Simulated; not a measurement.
`O=[CH][AlH][F]` + `OC[SiH2]O` → `O=CO[SiH2]CO` + `[F][AlH2]`  (substitution at a C–Al bond)

Program: an electronic-structure code. Geometries: PBE0-D4/def2-TZVP. ΔE: electronic, gas phase. CCSD(T)/CBS is the MP2 limit (def2-TZVPP, def2-QZVPP) plus CCSD(T) − MP2 in def2-TZVPP, frozen cores. This one scheme is used for every species. DFT in def2-TZVPP. B3LYP here is the variant with VWN-RPA as its local correlation; programs differ in this. One conformer a species, not always the lowest.

```
        level  ΔE (kJ/mol)
        B3LYP        -52.3
HF/def2-TZVPP        -68.9
HF/def2-QZVPP        -68.6
 HF/CBS(def2)        -68.6
```

Question: What does CCSD(T)/CBS give? (Estimate.)

Answer: the program gave: -50.2 kJ/mol. The listed levels differ from it by -2.1, -18.7, -18.4, -18.4 kJ/mol.

Largest T1 diagnostic among the species: 0.015.

In def2-TZVPP, CCSD(T) changes the Hartree–Fock value by +14.4 kJ/mol (the triples alone add −0.5 kJ/mol) and MP2 changes it by +12.3 kJ/mol. From PBE to PBE0 (25 % exact exchange), in def2-TZVPP and without D4, ΔE moves by −4.6 kJ/mol.

CCSD(T)/CBS has its own doubt, a few kJ/mol and more with outer-core shells, so smaller differences from it don't rank the levels.

Wall times of runs on species here (4 to 12 atoms): PBE0-D4/def2-TZVPP single point (4 runs), 0.3 to 3.9 s each; CCSD(T)/def2-TZVPP single point (4 runs), 0.6 s to 5.6 min each. They ran on 2 to 4 threads of Arm Neoverse V1 or Arm Neoverse V2. The hosts were shared with other jobs. The program was a development build.
